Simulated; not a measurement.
Program: an electronic-structure code. Geometries: PBE0-D4/def2-TZVP. ΔE: electronic, gas phase. CCSD(T)/CBS adds triple-zeta CCSD(T) − MP2 to the extrapolated MP2 energy (def2 sets, frozen cores). This one scheme is used for every species. Functionals use def2-TZVPP. One conformer a species, not always the lowest.

`CO[Si]F` + `C[O][Al]([CH3])[F]` → `C[Si]F` + `C[O][Al]([F])[O]C`  (redistribution)

`CO[Si]F`:

Cartesian coordinates in Å:
```
C 0.029 0.646 0.508
O -0.879 -0.339 0.050
Si -0.733 -1.577 -0.996
F 0.815 -1.455 -1.466
H 1.012 0.528 0.047
H -0.369 1.633 0.265
H 0.124 0.563 1.592
```

`C[O][Al]([CH3])[F]`:

```xyz
11

C     1.947   -0.911   -0.700
O     0.857   -0.071   -0.453
Al   -0.582   -0.165    0.404
C    -1.824    1.310    0.454
F    -0.911   -1.570    1.213
H     2.053   -1.080   -1.777
H     2.869   -0.444   -0.340
H     1.843   -1.886   -0.210
H    -2.792    1.019    0.037
H    -2.008    1.632    1.483
H    -1.452    2.166   -0.111
```

`C[Si]F`:

Cartesian coordinates in Å:
```
C 0.000 0.549 0.035
Si -0.179 -1.012 -1.007
F 0.061 -2.105 0.165
H -0.118 1.463 -0.551
H -0.748 0.544 0.838
H 0.984 0.561 0.520
```

`C[O][Al]([F])[O]C`:

Cartesian coordinates in Å:
```
C 0.475 2.016 -0.276
O 1.083 0.922 -0.893
Al 0.976 -0.744 -0.916
F 2.020 -1.542 -1.894
O -0.096 -1.670 -0.034
C -1.130 -1.516 0.890
H 1.218 2.587 0.291
H -0.326 1.724 0.414
H 0.044 2.680 -1.031
H -0.881 -2.036 1.821
H -2.053 -1.954 0.496
H -1.330 -0.466 1.132
```

| species | BLYP-D4 energy (Eh) |
| --- | --- |
| `CO[Si]F` | -504.62183 |
| `C[O][Al]([CH3])[F]` | -497.52602 |
| `C[Si]F` | -429.31715 |
| `C[O][Al]([F])[O]C` | -572.80666 |

Question: Work out ΔE.

Answer: ΔE = (-429.31715) + (-572.80666) − (-504.62183) − (-497.52602) = 0.02404 Eh = +63.1 kJ/mol. CCSD(T)/CBS gives +55.0 kJ/mol.

Largest T1 diagnostic among the species: 0.014.

Leaving LDA and LC-ωPBE aside and taking each functional with its dispersion term where it has one, the values, not all of them listed here, spread over 9.2 kJ/mol, from BHLYP-D4 to PBE-D4. LDA lies +3.9 kJ/mol from PBE without D4. From PBE to PBE0 (25 % exact exchange), in def2-TZVPP and without D4, ΔE moves by −5.1 kJ/mol.

Wall times of runs on species here (6 to 12 atoms): BLYP-D4/def2-TZVPP single point (4 runs), 0.9 to 1.4 s each on 2 to 4 threads; PBE0-D4/def2-TZVPP single point (4 runs), 1.2 to 1.9 s each on 2 to 4 threads; BHLYP-D4/def2-TZVPP single point (4 runs), 1.2 to 2.1 s each on 2 to 4 threads; LC-wPBE/def2-TZVPP single point (2 runs), 1.4 to 1.8 s each on 4 threads; CCSD(T)/def2-TZVPP single point (4 runs), 11 s to 1.8 min each on 2 to 4 threads; PBE0-D4/def2-TZVP vibrational analysis (4 runs), 31 s to 1.7 min each on 2 to 4 threads. They ran on various AMD EPYC and Arm Neoverse processors (where recorded). Some hosts were shared with other jobs. The program was a development build.
